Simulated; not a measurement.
Consider the ligand exchange at the Si–C bond: `CO[Si@H](F)C#C[Si@@H](F)OC` + `C[SeH]` → `CO[SiH](F)[Se]C` + `C#C[SiH](F)OC`.

Program: an electronic-structure code. Geometries: PBE0-D4/def2-TZVP. ΔE: electronic, gas phase. CCSD(T)/CBS adds triple-zeta CCSD(T) − MP2 to the extrapolated MP2 energy (def2 sets, frozen cores). For Se outer-core shells are correlated without core-valence functions, which leaves a few kJ/mol of doubt a bond. Scalar relativity is left out up to krypton. One conformer a species, not always the lowest.

```
                     species  HF/def2-TZVPP energy (Eh)
`CO[Si@H](F)C#C[Si@@H](F)OC`                -1083.04445
                    `C[SeH]`                -2440.05086
           `CO[SiH](F)[Se]C`                -2943.14941
             `C#C[SiH](F)OC`                 -579.94883
```

Question: Work out ΔE.

Answer: ΔE = (-2943.14941) + (-579.94883) − (-1083.04445) − (-2440.05086) = -0.00293 Eh = -0.08 eV. CCSD(T)/CBS gives -0.21 eV.

Largest T1 diagnostic among the species: 0.012.

The D4 term adds −0.05 eV with B3LYP and −0.02 eV with PBE0; it sums over pairs of atoms, weighted by their polarisabilities, and B3LYP, whose exchange is more repulsive, gets the larger term. In def2-TZVPP, CCSD(T) changes the Hartree–Fock value by −0.07 eV (the triples alone add −0.01 eV) and MP2 changes it by −0.10 eV.

B3LYP here is the variant with VWN-RPA as its local correlation; programs differ in this.

Wall-clock times of runs on species here (6 to 18 atoms): PBE0-D4/def2-TZVPP single point (4 runs), 1.5 to 23 s each on 2 to 4 threads, plus one NVIDIA H100 GPU for 2 of the runs; PBE0-D4/def2-TZVP vibrational analysis (2 runs), 43 s to 3.2 min each on 2 to 4 threads. They ran on AMD EPYC 7R13 or Arm Neoverse V1 (where recorded). Some hosts and some GPUs were shared, so the times are rough. The program was a development build.
